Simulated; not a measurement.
Cartesian coordinates in Å:
```
C -1.991 0.007 -0.462
O -0.919 0.766 0.048
Si 0.503 0.189 0.595
C 1.600 -0.491 -0.718
O 1.287 1.405 1.338
Cl 0.066 -1.314 1.949
H -2.302 -0.766 0.247
H -1.723 -0.471 -1.411
H -2.829 0.682 -0.640
H 2.527 -0.871 -0.283
H 1.111 -1.312 -1.247
H 1.849 0.290 -1.440
H 0.821 1.886 2.023
```

The species carries charge 0 and has multiplicity 1.

Problem. List the r2SCAN/def2-TZVPP orbital energies in eV (the Gaussian-basis code of the program). (An estimate is asked.)

Solution. The program gave: Occupied: -2752.99, -1792.41, -515.98, -515.94, -274.49, -272.78, -254.39, -192.92, -192.80, -192.80, -142.62, -97.55, -97.49, -97.44, -27.07, -26.50, -21.16, -18.47, -17.94, -14.26, -12.99, -11.70, -11.63, -11.09, -10.38, -10.28, -9.67, -8.93, -8.60, -8.19, -7.84, -7.65, -7.24. Lowest empty: 0.66, 1.13, 1.63, 1.78, 2.11, 2.69, 3.08, 3.16.
